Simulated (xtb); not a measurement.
Species: C2H6O2, SMILES `CC(O)O` (charge 0, multiplicity 1).

Question: Give a relaxed geometry from GFN2-xTB run with xtb.

Answer: This is not unique; one that fits is the end point of this relaxation (other conformers can exist; outside a Z-matrix the atoms follow the SMILES, hydrogens last).
Z-matrix (Å, degrees):
```
C
O 1 1.4007
H 2 0.9643 1 110.58
O 1 1.4007 2 112.23 3 -60.00
H 4 0.9643 1 110.58 2 60.00
H 1 1.1108 2 109.33 3 61.48
C 1 1.5208 6 110.04 4 118.39
H 7 1.0848 1 109.47 6 -60.49
H 7 1.0848 8 110.26 1 -120.49
H 7 1.0855 8 109.52 9 -120.58
```
